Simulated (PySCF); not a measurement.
The aim was a calculation of carbon monosulfide (CS), singlet, at a GFN2-xTB geometry with CAMB3LYP/6-31G, TDA in PySCF.

Here is a job for PySCF.
```python
from pyscf import gto, scf, dft, tdscf

mol = gto.M(
    atom='''
C    -0.00000000   -0.00000000   -1.10631145
S     0.00000000    0.00000000    0.41486679
''',
    basis='6-31g',
    verbose=4,
)

mf = dft.RKS(mol)
mf.xc = 'camb3lyp'
mf.kernel()
td = mf.TDA()
td.nstate = 5
td.kernel()
td.analyze()
```

It wrote (shortened):

```
PySCF version 2.14.0

[INPUT] verbose = 4
[INPUT] num. atoms = 2
[INPUT] num. electrons = 22
[INPUT] charge = 0
[INPUT] spin (= nelec alpha-beta = 2S) = 0
[INPUT] symmetry False subgroup None
[INPUT] Mole.unit = angstrom
[INPUT] Symbol           X                Y                Z      unit          X                Y                Z       unit  Magmom
[INPUT]  1 C      0.000000000000   0.000000000000  -1.106311450000 AA    0.000000000000   0.000000000000  -2.090625648970 Bohr   0.0
[INPUT]  2 S      0.000000000000   0.000000000000   0.414866790000 AA    0.000000000000   0.000000000000   0.783984611277 Bohr   0.0

nuclear repulsion = 33.39583154195
number of shells = 12
number of NR pGTOs = 68
number of NR cGTOs = 22
basis = 6-31g
ecp = {}

******** <class 'pyscf.dft.rks.RKS'> ********
method = RKS
initial guess = minao
damping factor = 0
level_shift factor = 0
DIIS = <class 'pyscf.scf.diis.CDIIS'>
diis_start_cycle = 1
diis_space = 8
diis_damp = 0
SCF conv_tol = 1e-09
SCF conv_tol_grad = None
SCF max_cycles = 50
direct_scf = True
direct_scf_tol = 1e-13
XC library pyscf.dft.libxc version 7.1.2
    S. Lehtola, C. Steigemann, M. J. T. Oliveira, and M. A. L. Marques,  SoftwareX 7, 1–5 (2018)
XC functionals = camb3lyp
    T. Yanai, D. P. Tew, and N. C. Handy,  Chem. Phys. Lett. 393, 51 (2004)
radial grids:
    Treutler-Ahlrichs [JCP 102, 346 (1995); DOI:10.1063/1.469408] (M4) radial grids

becke partition: Becke, JCP 88, 2547 (1988); DOI:10.1063/1.454033
pruning grids: <function nwchem_prune>
grids dens level: 3
symmetrized grids: False
atomic radii adjust function: <function treutler_atomic_radii_adjust>
small_rho_cutoff = 0
Set gradient conv threshold to 3.16228e-05
Initial guess from minao.
tot grids = 33000
init E= -436.267921991793
  HOMO = -0.302001514965077  LUMO = -0.0747340110246838  gap/eV = 6.18426
cycle= 1 E= -436.107182149838  delta_E= 0.161  |g|= 0.202  |ddm|= 1.75
  HOMO = -0.411728230334162  LUMO = -0.0580115588585766  gap/eV = 9.62512
cycle= 2 E= -436.084294070594  delta_E= 0.0229  |g|= 0.369  |ddm|= 0.576
  HOMO = -0.374194831388112  LUMO = -0.0313660140566776  gap/eV = 9.32885
cycle= 3 E= -436.121465453963  delta_E= -0.0372  |g|= 0.0188  |ddm|= 0.332
  HOMO = -0.370393328256545  LUMO = -0.0251952224183507  gap/eV = 9.39332
cycle= 4 E= -436.121582935287  delta_E= -0.000117  |g|= 0.00363  |ddm|= 0.0458
  HOMO = -0.372189519350772  LUMO = -0.02665383716699  gap/eV = 9.40250
cycle= 5 E= -436.121589205586  delta_E= -6.27e-06  |g|= 0.000856  |ddm|= 0.0109
  HOMO = -0.372197968215383  LUMO = -0.0266242451325322  gap/eV = 9.40354
cycle= 6 E= -436.121589606191  delta_E= -4.01e-07  |g|= 9.65e-05  |ddm|= 0.00395
  HOMO = -0.372205770233509  LUMO = -0.026630433937253  gap/eV = 9.40358
cycle= 7 E= -436.121589613929  delta_E= -7.74e-09  |g|= 1.99e-05  |ddm|= 0.000582
  HOMO = -0.372207734115022  LUMO = -0.0266309597321154  gap/eV = 9.40362
cycle= 8 E= -436.121589614056  delta_E= -1.27e-10  |g|= 5.62e-07  |ddm|= 3.47e-05
  HOMO = -0.372207747498538  LUMO = -0.0266309680962239  gap/eV = 9.40362
Extra cycle  E= -436.121589614056  delta_E= 1.14e-13  |g|= 6.36e-07  |ddm|= 2.45e-06
converged SCF energy = -436.121589614056
<class 'pyscf.tdscf.rks.TDA'> does not have attributes  nstate

******** <class 'pyscf.tdscf.rks.TDA'> for <class 'pyscf.dft.rks.RKS'> ********
nstates = 3 singlet
deg_eia_thresh = 1.000e-03
wfnsym = None
conv_tol = 1e-05
eigh lindep = 1e-12
eigh level_shift = 0
eigh max_cycle = 100

Excitation energies (eV)
[5.19998472 5.19998472 5.85708893]

** Singlet excitation energies and oscillator strengths **
Excited State   1:      5.19998 eV    238.43 nm  f=0.0177
      11 -> 12       -0.70135
Excited State   2:      5.19998 eV    238.43 nm  f=0.0177
      11 -> 13        0.70135
Excited State   3:      5.85709 eV    211.68 nm  f=0.0000
       9 -> 12        0.15430
       9 -> 13        0.47515
      10 -> 12        0.47515
      10 -> 13       -0.15430

** Transition electric dipole moments (AU) **
state          X           Y           Z        Dip. S.      Osc.
  1         0.2211     -0.2997      0.0000      0.1387      0.0177
  2         0.2997      0.2211     -0.0000      0.1387      0.0177
  3        -0.0000     -0.0000      0.0000      0.0000      0.0000

** Transition velocity dipole moments (imaginary part, AU) **
state          X           Y           Z        Dip. S.      Osc.
  1         0.0634     -0.0860      0.0000      0.0114      0.0399
  2         0.0860      0.0634     -0.0000      0.0114      0.0399
  3        -0.0000      0.0000      0.0000      0.0000      0.0000

** Transition magnetic dipole moments (imaginary part, AU) **
state          X           Y           Z
  1         1.3231      0.9760      0.0000
  2        -0.9760      1.3231     -0.0000
  3         0.0000     -0.0000     -0.0000
```

### Question
Why isn't this the intended calculation, and what should change?

### Answer
td.nstate is no attribute, so the default of three states ran. The run ends without an error and gives excitation energies of 5.20, 5.20, 5.86 eV, where the correct input gives 5.20, 5.20, 5.86, 6.26, 6.26 eV. Mend: td.nstates.
```diff
 td = mf.TDA()
-td.nstate = 5
+td.nstates = 5
 td.kernel()
```
